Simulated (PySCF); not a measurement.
**Field gradients at the hydrogen positions**

Species: C5H6Si.
Structure used (GFN2-xTB), in Å, numbered top down from 1:
```xyz
12
C5H6Si angstrom
C      3.068    0.364    0.381
C      1.873    0.266    0.278
C      0.496    0.105    0.108
C     -0.527    0.699    0.748
C     -1.773    0.123    0.134
Si    -0.638   -0.940   -1.007
H      4.106    0.466    0.489
H     -0.496    1.436    1.537
H     -2.402    0.876   -0.343
H     -2.398   -0.406    0.854
H     -0.653   -2.382   -0.774
H     -0.656   -0.609   -2.431
```

Level: PBE0/pcSseg-1 (PySCF, non-relativistic); Q(2H) = 0.00286 b; rigid geometry, the same for H and D, with no vibrational averaging.

Question: Rank these positions by the coupling χzz of a deuteron there, largest first.
A. H8 (vinylic hydrogen)
B. H11 (Si–H hydrogen)
C. H10 (methylene hydrogen)
D. H7 (alkyne hydrogen)

Answer: D (268 kHz), A (221 kHz), C (213 kHz), B (110 kHz).

Tabulate Vzz, the asymmetry η and χzz = 234.96 MHz × Q × Vzz for every hydrogen position.

| atom | bonded to | bond length (Å) | Vzz (au) | η | χzz (kHz) |
| --- | --- | --- | --- | --- | --- |
| H7 | C1 | 1.049 | 0.3983 | 0.01 | 268 |
| H8 | C4 | 1.080 | 0.3289 | 0.02 | 221 |
| H9 | C5 | 1.090 | 0.3166 | 0.03 | 213 |
| H10 | C5 | 1.090 | 0.3165 | 0.03 | 213 |
| H11 | Si6 | 1.462 | 0.1631 | 0.01 | 110 |
| H12 | Si6 | 1.462 | 0.1631 | 0.01 | 110 |

Average by the element that carries the hydrogen.

on C: 229 kHz over 4 positions, mean bond length 1.077 Å; on Si: 110 kHz over 2 positions, mean bond length 1.462 Å.

Give the 2H NMR doublet splittings at H7 for a magnetic field along the z, y and x axes of the gradient: 3χ/2, 3χ(1 + η)/4, 3χ(1 − η)/4.

With |χ| = 267.7 kHz and η = 0.005: 402, 202 and 200 kHz, to first order and without motion.

Isolated species at its GFN2-xTB geometry, gas phase. GFN2-xTB bond lengths can be off by several hundredths of an ångström, more for odd bonds, and the gradients follow them. The basis is small and wasn't made for field gradients, so the couplings can be 20 % off.

The run behind these numbers computed NMR shieldings as well. The run took 32 s wall (grids of density and orbitals included) on an Arm Neoverse N1 with one thread, shared host with 64 logical CPUs at a one-minute load of 58, and the process peaked at 0.67 GiB of memory.
